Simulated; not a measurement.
Reactions of `[F][Zn][CH2][SeH]`.

Computed with an electronic-structure code on PBE0-D4/def2-TZVP structures; ΔE is electronic, products minus reactants. CCSD(T)/CBS adds triple-zeta CCSD(T) − MP2 to the extrapolated MP2 energy (def2 sets, frozen cores). This one scheme is used for every species. Functionals use def2-TZVPP. For Se outer-core shells are correlated without core-valence functions, which leaves a few kJ/mol of doubt a bond. Scalar relativity is left out up to krypton. Each species was taken in one conformer, which may not be the lowest. Close contacts that the SMILES don't draw, and that count in the energies: Se···Al 2.74 Å in `[OH][Al]([F])[CH2][SeH]`; Se···B 2.35 Å in `CBC[SeH]`.

```tsv
reaction	PBE-D4 (kJ/mol)	r2SCAN-D4 (kJ/mol)
`[F][Zn][CH2][SeH]` + `[CH3][Al]([OH])[F]` → `[CH3][Zn][F]` + `[OH][Al]([F])[CH2][SeH]`	-14	-16
`[F][Zn][CH2][SeH]` + CH₃OH → `[F][ZnH]` + `COC[SeH]`	39	39
`[F][Zn][CH2][SeH]` + H₂O → `O[CH2][Zn][F]` + H₂Se	60	63
`[F][Zn][CH2][SeH]` + `O[SiH](F)[SiH3]` → `O[SiH]([SiH3])[SeH]` + `F[CH2][Zn][F]`	120	133
`[F][Zn][CH2][SeH]` + `BC#CC` → `BC#[C][Zn][CH2][SeH]` + `CF`	115	115
`[F][Zn][CH2][SeH]` + BH₃ → `B[SeH]` + `[CH3][Zn][F]`	-166	-165
`[F][Zn][CH2][SeH]` + `BC#C` → `BC#[C][Zn][CH2][SeH]` + H–F	28	31
`[F][Zn][CH2][SeH]` + `[BH2][AlH][OH]` → `[OH][AlH][BH][SeH]` + `[CH3][Zn][F]`	-181	-180
`[F][Zn][CH2][SeH]` + `CBC` → `CBC[SeH]` + `[CH3][Zn][F]`	-40	-35
`[F][Zn][CH2][SeH]` + `O=C(S)O[SiH3]` → `[F][Zn][O][SiH3]` + `O=C(S)C[SeH]`	-15	-22
```

Give the CCSD(T)/CBS values in the same order. (Estimate.)

The program gave: -11, 53, 79, 147, 115, -154, 31, -170, -32, -38 kJ/mol.

Largest T1 diagnostic: 0.018, for `[F][ZnH]`.

Wall-clock times of runs on species here (2 to 11 atoms): PBE0-D4/def2-TZVPP single point (27 runs), 0.15 to 7 s each on 2 to 4 threads, plus one NVIDIA H100 GPU for one of the runs; PBE0-D4/def2-TZVP vibrational analysis (23 runs), 0.8 s to 5 min each on 2 to 4 threads, plus one NVIDIA H100 GPU for one of the runs. They ran on various AMD EPYC, Arm Neoverse and Intel Xeon processors (where recorded). Some hosts and some GPUs were shared, so the times are rough. The program was a development build.
